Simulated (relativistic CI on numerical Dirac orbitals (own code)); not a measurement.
## Pa LXXVI: q coefficients and field-shift factors

Calculated at this level of theory: Dirac-Coulomb-Breit CI, separate exchange-only KLI orbitals for each configuration, derivatives by finite differences, unscaled Slater integrals, QED left out (own radial code, finite nucleus).

CI space (outside the closed core [Ne]): 3s2 3p4, 3s2 3p3 3d, 3s 3p5, 3s2 3p2 3d2, 3p6, 3s 3p4 3d, 3p4 3d2, 3s 3p3 3d2. Levels of other configurations are missing.

With x = (α/α₀)² − 1 an excitation energy changes as ω = ω₀ + qx; K = 2q/ω₀ is the relative enhancement. Terms are leading LS components, so labels can repeat. The field-shift factor is F = δν/δ⟨r²⟩ for the transition from the lowest level.

Lowest level 3s2 3p4 3P_2.

```
           Level  ω₀ (cm⁻¹)   q (cm⁻¹)      K  F (GHz/fm²)
    3s2 3p4 1S_0     211600      18830  0.178         10.9
3s2 3p3 3d 3D°_2    2509830     217100  0.173          101
3s2 3p3 3d 3P°_0    2606447     236600  0.182         98.1
3s2 3p3 3d 3F°_3    2606814     215200  0.165          110
3s2 3p3 3d 3D°_1    2607941     230400  0.177         75.3
3s2 3p3 3d 3F°_4    4229819  1.949e+06  0.921          227
3s2 3p3 3d 3D°_2    4324347  1.986e+06  0.919          147
3s2 3p3 3d 3D°_3    4513997  1.981e+06  0.878          202
3s2 3p3 3d 3D°_1    4638831      2e+06  0.862          200
3s2 3p2 3d2 3F_2    5109224     455800  0.178          173
3s2 3p2 3d2 3P_0    5387614     490600  0.182          174
3s2 3p2 3d2 3F_3    6890841  2.216e+06  0.643          261
3s2 3p2 3d2 3P_2    7009638  2.216e+06  0.632          263
3s2 3p2 3d2 1G_4    7053839  2.194e+06  0.622          267
3s2 3p2 3d2 3P_1    7071349  2.238e+06  0.633          259
    3s2 3p4 3P_1    7797232  1.089e+07   2.79        -4740
    3s2 3p4 1D_2    7891820  1.088e+07   2.76        -4750
3s2 3p2 3d2 3F_4    8764766  3.967e+06  0.905          348
3s2 3p2 3d2 3P_2    8871975  3.986e+06  0.898          353
3s2 3p2 3d2 3P_0    9149432  3.999e+06  0.874          340
    3s 3p5 3P°_2    9951979  1.156e+07   2.32       -36000
3s2 3p3 3d 5D°_1   10096914  1.126e+07   2.23       -16600
3s2 3p3 3d 3F°_2   10193107  1.108e+07   2.17        -5110
```

At this charge energies of transitions that change n are usually good to better than 1 %, and those within a shell (Δn = 0) to a few per cent.
